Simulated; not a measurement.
The nobelium ion No3+, configuration [Rn] 5f11.5 6d1 7s0.5 (fractional occupations, a model configuration). All-electron calculation, Dirac Kohn-Sham, LDA (Slater exchange, Perdew-Wang correlation), spin-unpolarised, spherical densities, finite nucleus; open shells fill j = l - 1/2 first; Fermi nuclear charge, rms radius 5.9 fm (estimated from 0.836 A^(1/3) + 0.57 fm). Program: a radial shooting solver on a logarithmic mesh with Libxc functionals.

X-ray form factor f0, the Fourier transform of the density (f0(0) = 99):

sin(theta)/lambda (1/angstrom),f0 (electrons)
0.05,98.058
0.1,95.430
0.15,91.597
0.2,87.093
0.25,82.353
0.3,77.669
0.4,69.078
0.5,61.858
0.6,55.916
0.8,46.821
1,40.157
1.25,33.859
1.5,28.838
2,21.148

Run time: the run behind this took 0.2 s on one thread (processor not recorded).
